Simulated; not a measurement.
One change: `BCBS` becomes `BCBCC`.

PBE0-D4/def2-TZVP geometries, multiplicity 1. Each molecule was computed in one conformer, which needn't be the lowest.

| property | `BCBS` |
| --- | --- |
| HOMO energy (B3LYP/def2-TZVPP) / eV | -7.95 |
| size of the dipole moment (ωB97M-V/def2-TZVPP) / D | 1.26 |
| size of the dipole moment (PBE/def2-TZVPP) / D | 1.27 |
| HOMO energy (PBE/def2-TZVPP) / eV | -7.06 |
| LUMO energy (PBE/def2-TZVPP) / eV | -2.83 |
| HOMO–LUMO gap (PBE0/def2-TZVPP) / eV | 6.31 |

Problem. Give the same properties after the change, and the shifts. (Estimate.)

Solution. Computed: 
| property | `BCBCC` | shift |
| --- | --- | --- |
| HOMO energy (B3LYP/def2-TZVPP) / eV | -8.29 | -0.34 |
| size of the dipole moment (ωB97M-V/def2-TZVPP) / D | 1.06 | -0.20 |
| size of the dipole moment (PBE/def2-TZVPP) / D | 1.18 | -0.09 |
| HOMO energy (PBE/def2-TZVPP) / eV | -7.15 | -0.09 |
| LUMO energy (PBE/def2-TZVPP) / eV | -2.61 | 0.22 |
| HOMO–LUMO gap (PBE0/def2-TZVPP) / eV | 6.86 | 0.55 |

With PBE0 the HOMO falls by 0.29 eV and the LUMO rises by 0.27 eV, so the gap widens by about 0.56 eV. PBE moves the HOMO by -0.09 eV and ωB97M-V by -0.41 eV. Dipoles are sizes alone; their direction can turn.

B3LYP here is the variant with VWN-RPA as its local correlation; programs differ in this.

Positive LUMOs are unbound, so they and the gaps depend on the basis.

Wall times of runs on species here (10 to 15 atoms): PBE0-D4/def2-TZVPP single point (2 runs), 3.3 to 9.6 s each on 2 to 4 threads; PBE0-D4/def2-TZVP vibrational analysis, 5.5 min on 2 threads. They ran on Arm Neoverse V1 or Intel Xeon at 2.5 GHz. The hosts were shared with other jobs. The program was a development build.
